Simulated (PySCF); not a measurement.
Method: TPSSh-D3(BJ)/def2-TZVP // PBE-D3(BJ)/def2-SVP run with PySCF 2.14.0. All species are isolated molecules in the gas phase. One relaxed conformer stands for a flexible species; it need not be the lowest. 

Reference species: [Zr(NH2)4] (neutral, multiplicity 1).

```json
{
  "LUMO": "-0.35 eV",
  "coordination_number": "4",
  "HOMO–LUMO gap": "5.58 eV",
  "HOMO": "-5.93 eV"
}
```

Changed species: [Zr(NH2)(OCH3)3] (3 of 4 NH2 replaced by OCH3; the reference has 0 of 4 NH2 replaced by OCH3).

Question: Predict the effect on the LUMO, coordination number, HOMO–LUMO gap and HOMO.

Answer: the LUMO rises by 0.17 eV, to -0.18 eV; the coordination number is nearly the same; the HOMO–LUMO gap goes up by 0.25 eV, to 5.83 eV; the HOMO falls by 0.08 eV, to -6.01 eV.
